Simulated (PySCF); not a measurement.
C2H6Mg (SMILES [CH3][Mg][CH3]), singlet, geometry from GFN2-xTB (such geometries of metal compounds can be far from the true shape); PBE0/def2-SV(P) in PySCF.

This input is right and runs as meant.

PySCF was given this input:
```python
from pyscf import gto, scf, dft

mol = gto.M(
    atom='''
Mg   -0.01819889    0.66989224    0.10834056
C     1.43542092   -0.14320832   -1.21160084
H     1.86730763   -1.00768391   -0.70053360
H     2.25335339    0.50190837   -1.53163332
H     0.92848128   -0.51145758   -2.10691079
C    -1.41524937   -0.59434568    1.09173900
H    -1.51373670   -1.46845797    0.44255515
H    -2.41245308   -0.18855395    1.26350581
H    -1.02559520   -0.93913775    2.05210105
''',
    basis='def2-sv(p)',
    verbose=4,
)

mf = dft.RKS(mol)
mf.xc = 'pbe0'
mf.kernel()
mf.analyze()
```

It converges to -279.50589 Eh.

Edit:
```diff
 ''',
-    basis='def2-sv(p)',
+    basis='deef2-sv(p)',
 )
```

Question: What does the program do after this edit?

Answer: The basis name is misspelt as deef2-sv(p). The program stops before any SCF cycle: `pyscf.lib.exceptions.BasisNotFoundError: deef2-sv(p)`.

Edit:
```diff
-H     1.86730763   -1.00768391   -0.70053360
+H     1.86730763   -1.00768391
```

Question: Predict the outcome of the edited job.

Answer: The z coordinate of atom 3 was lost. The program stops before any SCF cycle: `ValueError: Coordinates error in H     1.86730763   -1.00768391`.

Edit:
```diff
     basis='def2-sv(p)',
+    max_memory=4,
 )
```

Question: What does the program do after this edit?

Answer: max_memory was typed in GB, but PySCF reads MB. The program accepts it and gives the same energy as the correct input, -279.50589 Eh, so here the slip does no harm.

Edit:
```diff
     basis='def2-sv(p)',
+    spin=1,
 )
```

Question: Predict the outcome of the edited job.

Answer: spin was given the multiplicity 2S+1, but PySCF reads 2S. The program stops before any SCF cycle: `RuntimeError: Electron number 30 and spin 1 are not consistent`.
